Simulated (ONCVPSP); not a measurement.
**Plane-wave convergence, ONCV potential for Mo (Z = 42)**

- Element: molybdenum (Mo)
- Generator: ONCVPSP 4.0.1
- Type: optimised norm-conserving Vanderbilt (ONCV)
- Functional: PBE
- Relativity: scalar-relativistic
- Frozen core: [Kr]
- Valence charge: 6
- Reference configuration: 4d5 5s0.5 (charge +0.5)
- Partial waves: 5s: rc 3.10 bohr, ncon 4, nbas 7, qcut 2.4 1/bohr, 3 projectors, debl 0.8 Ha; p scattering state at 0.04 Ha: rc 2.85 bohr, ncon 5, nbas 10, qcut 3.2 1/bohr, 2 projectors, debl 1.4 Ha; 4d: rc 2.15 bohr, ncon 4, nbas 9, qcut 7.4 1/bohr, 1 projector
- Local potential: polynomial inside 1.95 bohr (lpopt 4, dvloc0 0 Ha)
- Core correction: Teter function, fcfact 1.75, rcfact 1.5

In the p channel the program set the typed energies aside and used 0.050, 1.450 Ha.

Q: For each optimised wave give the share of its norm inside rc, the residual kinetic energy above qcut (Ha) and the cutoffs (Ha) for errors of 10, 1, 0.1 and 0.01 mHa per electron.

A:

```
         wave  norm inside rc  residual KE  10 mHa  1 mHa  0.1 mHa  0.01 mHa
           5s           0.449      5.1e-04     1.6    2.6      8.2      12.0
s projector 2           0.134      1.9e-03     2.2    3.1      7.1      12.2
s projector 3           0.189      4.6e-02     3.8    7.0     19.8      24.0
p projector 1           0.086      8.9e-05     0.6    2.1      4.4      36.9
p projector 2           0.168      2.0e-02    10.5   46.6     53.0      59.2
           4d           0.673      1.1e-07    13.1   17.2     20.5      23.1
```

The occupied waves need 17 Ha and 21 Ha for 1 and 0.1 mHa. The cutoffs count occupied waves only; projector 2 of the p channel, the hardest unoccupied one, needs 47 Ha at the loose tolerance. Note: no bound ghost flagged; GHOST(+) flagged for s at 49.0 eV, p at 61.5 eV. Its largest configuration-test error is -340 meV.

The ONCVPSP run behind this took 7.2 s of wall time on one thread (processor not recorded).
